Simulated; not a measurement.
Results of a calculation; reference values are marked as such.
Th9+, 81 electrons, occupied as [Hg] 6p1.

Level of theory: non-relativistic Kohn-Sham, LB94 model potential, spin-polarised, spherical densities, point nucleus; open shells are filled with parallel spins first (spin-orbit coupling, left out, can overturn this in heavy ions); relativity is left out, which matters for an element this heavy (a radial shooting solver on a logarithmic mesh with Libxc functionals).

Energy parts (hartree):
kinetic: 24385.8331
electron-nucleus: -57472.9910
Hartree: 9157.8477
(The LB94 potential has no energy functional, so no total or exchange-correlation energy is given.)

Orbitals (lengths in bohr, moments of r in powers of bohr):
orbital	occ.	eigenvalue (hartree)	<1/r>
1s up	1	-3539.339	89.48
1s down	1	-3539.339	89.48
2s up	1	-615.0697	21.20
2s down	1	-615.0686	21.20
2p up	3	-595.0163	21.26
2p down	3	-595.0144	21.26
3s up	1	-157.3423	8.328
3s down	1	-157.3411	8.328
3p up	3	-147.5081	8.297
3p down	3	-147.5067	8.297
3d up	5	-129.0677	8.248
3d down	5	-129.0665	8.248
4s up	1	-42.54532	3.738
4s down	1	-42.54411	3.737
4p up	3	-38.03552	3.664
4p down	3	-38.03433	3.664
4d up	5	-29.62935	3.515
4d down	5	-29.62832	3.515
4f up	7	-18.03429	3.276
4f down	7	-18.03324	3.276
5s up	1	-12.60919	1.731
5s down	1	-12.60738	1.730
5p up	3	-10.89277	1.643
5p down	3	-10.89272	1.641
5d up	5	-7.90437	1.451
5d down	5	-7.90926	1.448
6s up	1	-5.20667	0.8427
6s down	1	-5.22042	0.8475
6p up	1	-4.61035	0.7848
6p down	0	-4.61846	0.7905

The highest occupied level is 6p up at -125.45 eV. The configuration is held as typed, so some empty levels lie below it. Summed over all electrons, <r^2> = 29.12 bohr^2, which gives a Langevin (diamagnetic) susceptibility term of -23.1 x 10^-6 cm^3/mol. The spin density at the nucleus is -0.781 e/bohr^3 (1s -0.129, 2s 0.118, 3s 0.090, 4s 0.151, 5s 0.524, 6s -1.535).

The calculation behind this needed 0.25 s of wall time on one thread (processor not recorded).
